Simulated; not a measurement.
Species: the meitnerium ion Mt4+. Configuration: [Rn] 5f14 6d5. Method: Dirac Kohn-Sham, LDA (Slater exchange, Perdew-Wang correlation), spin-unpolarised, spherical densities, point nucleus; open shells fill j = l - 1/2 first; computed with a radial shooting solver on a logarithmic mesh with Libxc functionals.

Radial electron density D(r) = 4 pi r^2 rho(r):

| r (bohr) | D(r) (e/bohr) |
|---|---|
| 0.001515 | 95.87 |
| 0.002053 | 122.9 |
| 0.00276 | 150.5 |
| 0.00374 | 175.6 |
| 0.005029 | 190.7 |
| 0.006761 | 191.7 |
| 0.009163 | 178.6 |
| 0.01232 | 163.9 |
| 0.01656 | 166.2 |
| 0.02245 | 193.7 |
| 0.03018 | 218.7 |
| 0.04057 | 206.7 |
| 0.05499 | 181.4 |
| 0.07393 | 202.8 |
| 0.1002 | 218.9 |
| 0.1347 | 167.8 |
| 0.1811 | 158.1 |
| 0.2455 | 164.9 |
| 0.33 | 96.63 |
| 0.4437 | 68.01 |
| 0.6013 | 63.90 |
| 0.8085 | 39.93 |
| 1.087 | 22.23 |
| 1.473 | 10.80 |
| 1.981 | 3.847 |
| 2.684 | 0.8021 |
| 3.609 | 0.08039 |
| 4.852 | 0.002575 |

D(r) has 5 maxima, at r = 0.00595, 0.0322, 0.0925, 0.221, 0.504 bohr, and minima at 0.0140, 0.0568, 0.161, 0.440 bohr, inside which lie 2.22, 10.63, 30.36, 63.78 electrons.

The run behind this took 0.25 s on one thread (processor not recorded).
